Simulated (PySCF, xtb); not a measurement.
CI3, SMILES I[C-](I)I, charge -1.

Harmonic wavenumbers (cm⁻¹) from GFN2-xTB in xtb at its own minimum, in rising order: 95, 95, 143, 434, 453, 454.

Q: What does B3LYP-D3(BJ)/def2-SVPD (PySCF) give at its own minimum? (Estimate from the structure and the level; the computed values follow.)

A: 84, 84, 118, 393, 393, 395. Paired by order, the mean absolute difference is 35 cm⁻¹ and the zero-point energies are 2.4 and 2.1 kcal/mol.
